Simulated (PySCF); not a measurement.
# MP2, SCS-MP2 and SOS-MP2 from spin components

System: H$_{4}$Al$_{2}$Cl$_{4}$N$_{2}$, singlet, geometry from GFN2-xTB (such geometries of metal compounds can be far from the true shape). Level: MP2/STO-3G run with PySCF. Sums are taken with unrounded values, so a last digit can differ.

The PySCF input:
```python
from pyscf import gto, scf, mp

mol = gto.Mole()
mol.atom = '''
    Al    1.403608   -0.050997   -0.003511
    Al   -1.403457    0.051113    0.020575
    N     0.050925    1.390021    0.042111
    H     0.067377    2.029498   -0.751440
    H     0.079508    1.979804    0.872981
    Cl    2.369817   -0.073365    1.780200
    Cl    2.225934   -0.094072   -1.856412
    N    -0.050006   -1.389312    0.061930
    H    -0.080389   -2.039535   -0.722424
    H    -0.063846   -1.967721    0.901130
    Cl   -2.338028    0.097887    1.820595
    Cl   -2.258372    0.069049   -1.817935
'''
mol.basis = 'sto-3g'
mol.charge = 0
mol.spin = 0
mol.verbose = 4
mol.build()

mf = scf.RHF(mol)
mf.kernel()

pt = mp.MP2(mf, frozen=32)
pt.kernel()
print('E(MP2) = %.10f' % pt.e_tot)
```

It gave an SCF energy of -2406.780638 Eh, a same-spin correlation energy of -0.026568 Eh and an opposite-spin one of -0.137364 Eh.

### Question
Work out the MP2, SCS-MP2 (6/5 and 1/3) and SOS-MP2 (1.3 and 0) correlation and total energies.

### Answer
MP2: -0.137364 + (-0.026568) = -0.163932 Eh, total -2406.944569 Eh, as the program printed. SCS-MP2: 1.2 × (-0.137364) + (-0.026568)/3 = -0.173693 Eh, total -2406.954330 Eh. SOS-MP2: 1.3 × (-0.137364) = -0.178573 Eh, total -2406.959211 Eh. Opposite spins carry 84 % of the MP2 correlation; same-spin pairs are already kept apart by exchange.
